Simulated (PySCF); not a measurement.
A geometry optimisation on `OC[C@@H](F)Br`.

Method: PBE0-D3(BJ)/def2-SVP geometry optimisation, gas phase (PySCF 2.14.0). Start geometry: GFN2-xTB. The input is one job of a driver script: a line of settings, then coordinates in Å.

Input:
```
{"job": {"xc": "PBE0", "basis": "def2-SVP", "d3": "d3bj", "grid": 1, "kind": "geom"}, "charge": 0, "multiplicity": 1}
O     -1.382210     0.758603    -0.137320
C     -0.538501    -0.143468     0.504534
C      0.849078    -0.207547    -0.130022
F      0.755421    -0.729166    -1.382187
Br     1.619416     1.583172    -0.282146
H     -1.444033     0.536358    -1.075478
H     -0.444857     0.198693     1.537930
H     -0.951435    -1.165332     0.500208
H      1.550684    -0.825319     0.439301
```

Output:
```
step   0  E = -2826.76246245  max force = 0.012718
step   1  E = -2826.76302856  max force = 0.007939
step   2  E = -2826.76345418  max force = 0.002710
step   3  E = -2826.76351132  max force = 0.000841
step   4  E = -2826.76352693  max force = 0.000585
step   5  E = -2826.76353549  max force = 0.000533
step   6  E = -2826.76353714  max force = 0.000344
optimisation converged
```

Energies in Eh; «max force» is the largest Cartesian gradient component in Eh/bohr.

Q: How much energy does the optimisation release, in kcal/mol?

A: E(step 0) − E(last step) = 0.001075 Eh, which is 0.7 kcal/mol.

Summary of the converged run: final energy -2826.76354 Eh after 6 steps; dipole 2.07 D.

Q: Estimate the wall time. Hardware: one thread of an Arm Neoverse N1, shared host with 64 logical CPUs at a one-minute load of 59. And the peak memory of the process?

A: About 38 s, with 0.53 GiB resident at the peak, the Python interpreter and its libraries included.
Labels such as C1 count atoms from 1, the log's own numbers from 0.
